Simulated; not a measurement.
All-electron atom: At in [Hg] 6p5.

Method: Dirac Kohn-Sham, XLYP, spin-unpolarised, spherical densities, point nucleus; open shells fill j = l - 1/2 first; computed with a radial shooting solver on a logarithmic mesh with Libxc functionals.

Energy parts (eV):
part                       energy
total                  -623956.99
kinetic                 737056.63
electron-nucleus      -1588004.75
Hartree                 238366.89
exchange-correlation    -11375.77

Orbitals (lengths in bohr, moments of r in powers of bohr):
[
 {"orbital": "1s1/2", "occ.": "2", "eigenvalue (eV)": "-95772.00", "<1/r>": "107.4", "small-component weight": "1.06e-01"},
 {"orbital": "2s1/2", "occ.": "2", "eigenvalue (eV)": "-17345.03", "<1/r>": "26.73", "small-component weight": "2.47e-02"},
 {"orbital": "2p1/2", "occ.": "2", "eigenvalue (eV)": "-16677.10", "<1/r>": "26.64", "small-component weight": "2.48e-02"},
 {"orbital": "2p3/2", "occ.": "4", "eigenvalue (eV)": "-14075.39", "<1/r>": "20.80", "small-component weight": "2.15e-02"},
 {"orbital": "3s1/2", "occ.": "2", "eigenvalue (eV)": "-4230.548", "<1/r>": "9.780", "small-component weight": "8.35e-03"},
 {"orbital": "3p1/2", "occ.": "2", "eigenvalue (eV)": "-3928.760", "<1/r>": "9.683", "small-component weight": "8.30e-03"},
 {"orbital": "3p3/2", "occ.": "4", "eigenvalue (eV)": "-3342.246", "<1/r>": "8.150", "small-component weight": "7.36e-03"},
 {"orbital": "3d3/2", "occ.": "4", "eigenvalue (eV)": "-2852.338", "<1/r>": "8.051", "small-component weight": "7.25e-03"},
 {"orbital": "3d5/2", "occ.": "6", "eigenvalue (eV)": "-2729.055", "<1/r>": "7.719", "small-component weight": "7.00e-03"},
 {"orbital": "4s1/2", "occ.": "2", "eigenvalue (eV)": "-995.5907", "<1/r>": "4.167", "small-component weight": "2.92e-03"},
 {"orbital": "4p1/2", "occ.": "2", "eigenvalue (eV)": "-863.3183", "<1/r>": "4.055", "small-component weight": "2.83e-03"},
 {"orbital": "4p3/2", "occ.": "4", "eigenvalue (eV)": "-716.8281", "<1/r>": "3.525", "small-component weight": "2.46e-03"},
 {"orbital": "4d3/2", "occ.": "4", "eigenvalue (eV)": "-502.8619", "<1/r>": "3.334", "small-component weight": "2.26e-03"},
 {"orbital": "4d5/2", "occ.": "6", "eigenvalue (eV)": "-475.5612", "<1/r>": "3.218", "small-component weight": "2.17e-03"},
 {"orbital": "4f5/2", "occ.": "6", "eigenvalue (eV)": "-196.7283", "<1/r>": "2.905", "small-component weight": "1.81e-03"},
 {"orbital": "4f7/2", "occ.": "8", "eigenvalue (eV)": "-190.2340", "<1/r>": "2.861", "small-component weight": "1.78e-03"},
 {"orbital": "5s1/2", "occ.": "2", "eigenvalue (eV)": "-185.3135", "<1/r>": "1.772", "small-component weight": "8.37e-04"},
 {"orbital": "5p1/2", "occ.": "2", "eigenvalue (eV)": "-138.0833", "<1/r>": "1.653", "small-component weight": "7.47e-04"},
 {"orbital": "5p3/2", "occ.": "4", "eigenvalue (eV)": "-108.2049", "<1/r>": "1.458", "small-component weight": "6.30e-04"},
 {"orbital": "5d3/2", "occ.": "4", "eigenvalue (eV)": "-41.2476", "<1/r>": "1.196", "small-component weight": "4.41e-04"},
 {"orbital": "5d5/2", "occ.": "6", "eigenvalue (eV)": "-37.3359", "<1/r>": "1.152", "small-component weight": "4.15e-04"},
 {"orbital": "6s1/2", "occ.": "2", "eigenvalue (eV)": "-18.9569", "<1/r>": "0.6647", "small-component weight": "1.50e-04"},
 {"orbital": "6p1/2", "occ.": "2", "eigenvalue (eV)": "-8.5831", "<1/r>": "0.5414", "small-component weight": "9.89e-05"},
 {"orbital": "6p3/2", "occ.": "3", "eigenvalue (eV)": "-5.6445", "<1/r>": "0.4582", "small-component weight": "7.11e-05"}
]

The highest occupied level is 6p3/2 at -5.644 eV. For comparison, the ionisation energy in NIST's Atomic Spectra Database is 9.318 eV (measured). In exact Kohn-Sham theory the highest level is minus the ionisation energy, but local and semilocal functionals leave it too shallow, through self-interaction and a potential that decays too fast; potentials with the right tail come closer.

Beside tabulated values, note that spin-unpolarised runs miss the spin-polarisation part of the exchange energy of open shells.

The calculation behind this needed 0.19 s of wall time on one thread (processor not recorded).
